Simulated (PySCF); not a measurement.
The PySCF input:
```python
from pyscf import gto, scf, mcscf
import numpy

mol = gto.M(
    atom='''
C    -0.00000000   -0.00000000   -0.68022344
F     0.00000000    0.00000000    0.45348229
''',
    basis='6-31g',
    charge=1,
    verbose=4,
)

mf = scf.RHF(mol)
mf.kernel()
mc = mcscf.CASSCF(mf, 4, 6)
mc.fix_spin_(ss=0.0)
mc.kernel()
occ = numpy.linalg.eigvalsh(mc.fcisolver.make_rdm1(mc.ci, mc.ncas, mc.nelecas))[::-1]
ss = mc.fcisolver.spin_square(mc.ci, mc.ncas, mc.nelecas)[0]
print('natural occupations', occ.round(4), ' <S^2>', round(ss, 4))
```

Q: What is the computed number of basis functions (CASSCF(6,4)/6-31G (PySCF))?

A: 18

Q: Predict the total energy from CASSCF(6,4)/6-31G.

A: -136.7798 Eh. This active space has room for only one of the two degenerate π* orbitals of CF⁺, so the solution breaks the molecule's axial symmetry.

Q: Give the SCF-reference Mulliken (on the basis functions themselves) charges in atom order at the level CASSCF(6,4)/6-31G.

A: C1 0.99, F2 0.01

Q: What nuclear repulsion energy does CASSCF(6,4)/6-31G give?

A: 25.2055 Eh
